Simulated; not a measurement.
A set of 12 reactions (group exchange), with CCSD(T)/CBS values in kJ/mol:

| reaction | ΔE |
| --- | --- |
| `CN(C)[CH2][AlH2]` + CH₄ → `CCN(C)C` + `[AlH3]` | 29.4 |
| `[CH3][Al]([OH])[SH]` + `CC` → `C[CH2][Al]([OH])[SH]` + CH₄ | 9.6 |
| `[CH3][GeH]([CH3])[SiH3]` + `C#C` → `C#[C][GeH]([CH3])[CH3]` + SiH₄ | -12.4 |
| `C=C([SiH3])[SeH]` + `C=CCN` → `C=CC(N)[SeH]` + `C=C[SiH3]` | -4.3 |
| `[SiH3][Se]BCl` + `NCNCO` → `OCNBCl` + `NC[Se][SiH3]` | -62.8 |
| `NC(F)S` + `C=CC` → `C=CCC(F)S` + NH₃ | -20.1 |
| `OC[SiH2][SbH2]` + `CC(C)N` → `N[SiH2]CO` + `C[CH](C)[SbH2]` | -48.5 |
| `C[N](C)[SnH2][OH]` + `[CH3][AlH][CH3]` → `[CH3][AlH][SnH2][OH]` + `CN(C)C` | 13.7 |
| `C[CH2][Mg][Br]` + `C[SiH2]F` → `CC[SiH](C)F` + `[MgH][Br]` | -25.3 |
| `C[Se][AlH][F]` + `O[SiH3]` → `C[Se][SiH2]O` + `[F][AlH2]` | 52.1 |
| `CB(S)CF` + `C[SiH3]` → `CB(S)C[SiH3]` + `CF` | -15.8 |
| `[SeH][SnH2][SeH]` + `CNC` → `CNC[SeH]` + `[SeH][SnH3]` | 130.1 |

Gas-phase electronic energies from the program, PBE0-D4/def2-TZVP geometries. CBS: MP2 limit from def2 TZ/QZ plus the TZ coupled-cluster correction, frozen cores. This one scheme is used for every species. Functionals use def2-TZVPP. B3LYP here is the variant with VWN-RPA as its local correlation; programs differ in this. def2 core potentials past Kr. For Br, Ge, Mg, Sb, Se, Sn outer-core shells are correlated without core-valence functions, which leaves a few kJ/mol of doubt a bond. Scalar relativity is left out up to krypton. One conformer a species, not always the lowest.

Problem. Give the mean, mean absolute and largest difference (level minus CCSD(T)/CBS, kJ/mol) for: PBE-D4, r2SCAN-D4, PBE0-D4, B3LYP-D4, ωB97M-V, B2PLYP, r2SCAN, PBE0, SCS-MP2/def2-TZVPP, HF/def2-QZVPP, MP2/def2-QZVPP, HF/CBS(def2), MP2/CBS(def2), CCSD/CBS(def2). (Best estimate.)

Solution. The program gave:
```
             level  mean  mean absolute  largest
            PBE-D4   1.8            6.7     14.7
         r2SCAN-D4   1.5            4.4     10.6
           PBE0-D4   0.8            5.6    -14.3
          B3LYP-D4  -0.2            4.0      9.9
           ωB97M-V  -1.1            3.7    -10.2
            B2PLYP   0.7            3.3     10.8
            r2SCAN   2.1            4.7     12.5
              PBE0   2.4            6.4    -16.3
SCS-MP2/def2-TZVPP  -2.9            3.7    -14.2
     HF/def2-QZVPP  -0.5            7.9     18.4
    MP2/def2-QZVPP  -1.4            3.0     -8.1
      HF/CBS(def2)  -0.5            7.9     18.4
     MP2/CBS(def2)  -0.6            3.4     -7.3
    CCSD/CBS(def2)   0.1            1.1     -2.3
```

The largest T1 diagnostic in the set is 0.013, for `[CH3][AlH][SnH2][OH]` (customary mark 0.02).

CCSD(T)/CBS is a level of theory with its own doubt, and the functionals carry their triple-zeta basis error, so these figures describe this set and don't rank the functionals.

Wall-clock times of runs on species here (3 to 16 atoms): PBE-D4/def2-TZVPP single point (47 runs), 0.3 to 17 s each on 2 to 4 threads, plus one NVIDIA H100 GPU for 5 of the runs; B3LYP-D4/def2-TZVPP single point (47 runs), 0.4 to 15 s each on 2 to 4 threads, plus one NVIDIA H100 GPU for 5 of the runs; PBE0-D4/def2-TZVP relaxation (47 runs), 0.85 s to 2.5 min each on 2 to 4 threads, plus one NVIDIA H100 GPU for 6 of the runs; PBE0-D4/def2-TZVP vibrational analysis (32 runs), 1.7 s to 5.3 min each on 2 to 4 threads, plus one NVIDIA H100 GPU for 2 of the runs. They ran on various AMD EPYC, Arm Neoverse and Intel Xeon processors (where recorded). Some hosts and some GPUs were shared, so the times are rough. The program was a development build.
